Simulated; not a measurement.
Starting geometry of a relaxation: ClH5O2Si2 (intended: SMILES O[Si@H](Cl)O[SiH3]), torsions set: Cl3-Si2-O4-Si5 = 60 deg, H6-O1-Si2-Cl3 = 120 deg, Si2-O4-Si5-H8 = -120 deg.

```xyz
10

O      1.7311     1.6161    -1.2453
Si     0.3298     0.7547    -0.7561
Cl    -1.0767     2.1164    -0.0047
O      0.7669    -0.3733     0.4702
Si    -0.6811    -1.1834     0.9284
H      2.4610     1.2413    -0.6908
H     -0.2294     0.0714    -1.9359
H     -0.9285    -0.9499     2.3587
H     -0.5464    -2.6326     0.7093
H     -1.8266    -0.6608     0.1662
```
Charge 0, spin multiplicity 1.

Method: PBE0/def2-TZVP, restricted.

After 18 energy evaluations the energy has fallen by 15.8 kcal/mol and the intended bonds are there. The end point (C1): very flat minimum (lowest mode 8 cm⁻¹; its symmetry is not resolved). The set torsions now read 23, 54, -65°.

Final geometry:
```xyz
10

O      1.9012     1.2261    -1.1355
Si     0.3311     0.8564    -0.9599
Cl    -0.6511     2.3624     0.0401
O      0.1287    -0.5083    -0.1178
Si    -0.7791    -1.3395     0.9708
H      2.4190     1.4569    -0.3626
H     -0.2261     0.7335    -2.3121
H     -0.7338    -0.6632     2.2909
H     -0.2042    -2.7008     1.0831
H     -2.1854    -1.4237     0.5031
```

Bonds are judged by distance (1.2 times the sum of covalent radii, 1.32 for bridging hydrogen, 1.5 where pieces are held stiffly; atoms across a flat four-ring of two O, N, S or halogen bridges, and doubly bridged s-block atoms, are not joined).
